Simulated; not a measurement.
Results of a calculation; reference values are marked as such.
Cr+, 23 electrons, occupied as [Ar] 3d4 4s1 (not the ground configuration).

Level of theory: scalar-relativistic Kohn-Sham, PBEsol, spin-unpolarised, spherical densities, finite nucleus; Fermi nuclear charge, rms radius 3.6452 fm (a radial shooting solver on a logarithmic mesh with Libxc functionals).

Energy parts (eV):
| part | energy |
|---|---|
| total | -28548.984 |
| kinetic | 28835.150 |
| electron-nucleus | -67900.048 |
| Hartree | 11799.523 |
| exchange-correlation | -1283.610 |

Orbitals (lengths in bohr, moments of r in powers of bohr; r(max) is where P^2 peaks):
[
 {"orbital": "1s", "occ.": "2", "eigenvalue (eV)": "-5886.206", "r(max)": "0.04164", "<r^4>": "0.00007612"},
 {"orbital": "2s", "occ.": "2", "eigenvalue (eV)": "-678.6304", "r(max)": "0.2437", "<r^4>": "0.01814"},
 {"orbital": "2p", "occ.": "6", "eigenvalue (eV)": "-572.5428", "r(max)": "0.1978", "<r^4>": "0.01418"},
 {"orbital": "3s", "occ.": "2", "eigenvalue (eV)": "-85.6673", "r(max)": "0.7759", "<r^4>": "1.411"},
 {"orbital": "3p", "occ.": "6", "eigenvalue (eV)": "-57.0997", "r(max)": "0.7959", "<r^4>": "2.061"},
 {"orbital": "3d", "occ.": "4", "eigenvalue (eV)": "-13.8297", "r(max)": "0.8203", "<r^4>": "12.13"},
 {"orbital": "4s", "occ.": "1", "eigenvalue (eV)": "-11.4064", "r(max)": "2.484", "<r^4>": "147.4"},
 {"orbital": "4p", "occ.": "0", "eigenvalue (eV)": "-6.9946", "r(max)": "3.048", "<r^4>": "375.3"}
]

The highest occupied level is 4s at -11.406 eV. The electron density at the nucleus is 1.149e+04 e/bohr^3 (large components only). The density falls to 0.001 e/bohr^3 at r = 4.02 bohr. Summed over all electrons, <r^2> = 27.28 bohr^2, which gives a Langevin (diamagnetic) susceptibility term of -21.6 x 10^-6 cm^3/mol.

The calculation behind this needed 0.08 s of wall time on one thread (processor not recorded).
